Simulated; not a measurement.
All-electron atom: Es4+ in [Rn] 5f9. All-electron calculation, Dirac Kohn-Sham, BP86, spin-unpolarised, spherical densities, finite nucleus; open shells are shared between the two j in proportion to 2j + 1; Fermi nuclear charge, rms radius 5.85 fm (estimated from 0.836 A^(1/3) + 0.57 fm). Program: a radial shooting solver on a logarithmic mesh with Libxc functionals.

Spin-orbit splittings of the eigenvalues, e(l+1/2) - e(l-1/2), with zeta = 2 splitting/(2l+1) and mean radii in bohr:

| shell | occ. | splitting (eV) | zeta (eV) | <r> j=l-1/2 | <r> j=l+1/2 |
|---|---|---|---|---|---|
| 2p | 6 | 5551 | 3700 | 0.04024 | 0.05148 |
| 3p | 6 | 1303 | 868.8 | 0.1229 | 0.1430 |
| 3d | 10 | 252.3 | 100.9 | 0.1227 | 0.1285 |
| 4p | 6 | 352.2 | 234.8 | 0.2808 | 0.3193 |
| 4d | 10 | 62.87 | 25.15 | 0.3132 | 0.3243 |
| 4f | 14 | 17.35 | 4.958 | 0.3075 | 0.3128 |
| 5p | 6 | 90.61 | 60.41 | 0.5958 | 0.6761 |
| 5d | 10 | 13.53 | 5.411 | 0.7394 | 0.7666 |
| 5f | 9 | 2.025 | 0.5785 | 1.040 | 1.066 |
| 6p | 6 | 15.78 | 10.52 | 1.370 | 1.589 |
| 6d | 0 | 1.447 | 0.5789 | 2.068 | 2.146 |
| 7p | 0 | ? | ? | 3.110 | 3.508 |

Estimate the 7p splitting.

Answer. 3.214 eV (zeta = 2.143 eV).

Run time: the calculation behind this took 0.24 s of wall time on one thread (processor not recorded).
